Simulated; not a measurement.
System: CuH (charge 0, triplet: an excited state; the ground state is a closed-shell singlet with a much smaller electron affinity). SMILES: [CuH]
Geometry: optimised at B3LYP-D3(BJ)/def2-TZVP.

Wanted: vertical electron affinity (to the doublet state of charge -1; a negative value means that the extra electron is unbound and the number depends on the basis; each state is the SCF solution reached for its spin; for the triplet T1 is 0.086), in eV. Correlated levels leave the core frozen; radicals and triplets are spin-unrestricted; no spin-orbit term is included. The frozen core is the preceding noble-gas configuration, with the filled d and f shells of earlier blocks. Non-relativistic. Anions need diffuse functions: plain sets have none, and the def2-D sets add few, on some elements no p functions. CBS marks a two-point X^-3 extrapolation of the correlation energy; Hartree-Fock from the larger set.

| level | program | vertical electron affinity (eV) |
|---|---|---|
| HF/def2-TZVPPD | unnamed code | … |
| SVWN5/def2-TZVPD | unnamed code | 3.12 |
| BHLYP/def2-TZVPD | unnamed code | … |
| RI-MP2/CBS(def2-TZVPPD,def2-QZVPPD) | unnamed code | 4.05 |
| CCSD/def2-TZVPPD | unnamed code | 2.43 |
| CCSD(T)/def2-TZVPPD | unnamed code | 2.76 |

**Question.** Some entries are withheld; supply them.

**Answer.** 
- HF/def2-TZVPPD, vertical electron affinity (eV): 0.33
- BHLYP/def2-TZVPD, vertical electron affinity (eV): 2.32
